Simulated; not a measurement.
All-electron atom: Ba V in [Kr] 4d10 5s2 5p2 6p2 (not the ground configuration). Method: scalar-relativistic Kohn-Sham, OLYP, spin-unpolarised, spherical densities, finite nucleus; Fermi nuclear charge, rms radius 4.8378 fm; computed with a radial shooting solver on a logarithmic mesh with Libxc functionals.

X-ray form factor f0, the Fourier transform of the density (f0(0) = 52):

sin(theta)/lambda (1/angstrom),f0 (electrons)
0.05,51.092
0.1,48.891
0.15,46.321
0.2,43.828
0.25,41.385
0.3,38.916
0.4,34.124
0.5,30.000
0.6,26.601
0.8,21.517
1,18.220
1.25,15.449
1.5,13.150
2,9.191

The calculation behind this took 0.14 s (wall time) on one thread (processor not recorded).
